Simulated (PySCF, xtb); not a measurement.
CH₅NSZn, SMILES [NH2][Zn][S]C.

GFN2-xTB (xtb) at its own geometry gives an orbital gap of 2.71 eV and a dipole moment of 4.11 D.

Coordinates come from a ωB97X-D3(BJ)/def2-SVP optimisation. The structure was generated by enumeration; whether it is a known compound was not checked. Other conformers were not sampled.

Problem. What does M06-2X/def2-TZVP in PySCF give? (Estimate from the structure and the level; the computed values follow.)

Solution. gap 7.79 eV (levels -7.80 and -0.01 eV), dipole 2.22 D.
